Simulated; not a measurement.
Isolated molecules relaxed with PBE0-D4/def2-TZVP; ΔE leaves out vibrations. CCSD(T)/CBS adds triple-zeta CCSD(T) − MP2 to the extrapolated MP2 energy (def2 sets, frozen cores). DFT in def2-TZVPP. Each species was taken in one conformer, which may not be the lowest.

`N[SiH2]NCO` + `C[SiH2]B(O)Cl` → `N[SiH2]B(O)Cl` + `C[SiH2]NCO`  (redistribution)

```csv
level,ΔE (kJ/mol)
ωB97X-V,15.3
r2SCAN,16.5
HF/def2-QZVPP,12.3
MP2/def2-QZVPP,16.7
```

(1) What does CCSD(T)/CBS give? (Best estimate.)

Largest T1 diagnostic among the species: 0.013.

Results:

(1) Computed: +16.0 kJ/mol. The listed levels differ from it by -0.7, 0.5, -3.7, 0.7 kJ/mol.

In def2-TZVPP, CCSD(T) changes the Hartree–Fock value by +4.3 kJ/mol (the triples alone add +0.5 kJ/mol) and MP2 changes it by +4.8 kJ/mol.

CCSD(T)/CBS has its own doubt, a few kJ/mol and more with outer-core shells, so smaller differences from it don't rank the levels.

Wall-clock times of runs on species here: CCSD(T)/def2-TZVPP single point (4 runs), 2 to 5.4 min each. They ran on 4 threads of various Arm Neoverse and Intel Xeon processors. Shared hosts; development build.
